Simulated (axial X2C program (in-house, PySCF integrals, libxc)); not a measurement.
# Spin–orbit effects down a group: molecules with Br, MP2

Computed with an axial X2C code built on PySCF integrals, spin-free (one-electron X2C) or two-component (2c: spin–orbit coupling with atomic mean-field Coulomb and Gaunt terms, which also bring small scalar terms), in Dyall basis sets with cores contracted in-house; open shells are unrestricted.

Basis sets: At dyall-cv3z, Br dyall-cv3z, Cl dyall-av3z, F dyall-av3z, I dyall-cv3z. Frozen shells (counts by l): BrF Br 3s2p1d, F 1s, 14 electrons correlated; BrCl Br 3s2p1d, Cl 2s1p, 14 electrons correlated; IBr I 4s3p2d, Br 3s2p1d, 14 electrons correlated; AtBr At 5s4p3d1f, Br 3s2p1d, 14 electrons correlated. Where the outer core of a metal is frozen, bonds come out longer and ionisation energies lower.

```csv
molecule,spin-free state,Re (Å),ωe (cm⁻¹),De (eV),2c state,Re 2c (Å),ωe 2c (cm⁻¹),De 2c (eV)
BrF,"M_S = 0, Λ = 0",1.763,684.8,2.90,Ω = 0,1.765,680.5,2.76
BrCl,"M_S = 0, Λ = 0",2.140,458.1,2.37,Ω = 0,2.142,455.8,2.20
IBr,"M_S = 0, Λ = 0",2.468,283.1,2.08,Ω = 0,2.477,276.5,1.70
AtBr,"M_S = 0, Λ = 0",2.559,251.0,1.99,Ω = 0,2.619,223.6,1.47
```

**Question.** Work out the shifts from the spin-free to the two-component result.

**Answer.** 

```csv
molecule,2c state,ΔRe (Å),Δωe (cm⁻¹),ΔDe (eV)
BrF,Ω = 0,0.002,-4.3,-0.14
BrCl,Ω = 0,0.002,-2.3,-0.17
IBr,Ω = 0,0.009,-6.6,-0.38
AtBr,Ω = 0,0.060,-27.4,-0.52
```

Shifts of one unit in the last digit are rounding.

Each entry is the lowest single determinant of a limited PBE0 search at one distance. De goes to single-determinant-based atoms at the same level (for ions the charge split of lowest energy) and is withheld (n/a) where an atom does not fit its ground term or J level. Main or longest-lived isotopes.

Run times: 8 timed runs behind this (inputs of 2 atoms) took 1.9 to 14 s of wall time each (median 4.5 s), on one thread of Arm Neoverse V1 or Intel Xeon 6975P-C (Granite Rapids). The hosts were shared, so the times are rough.
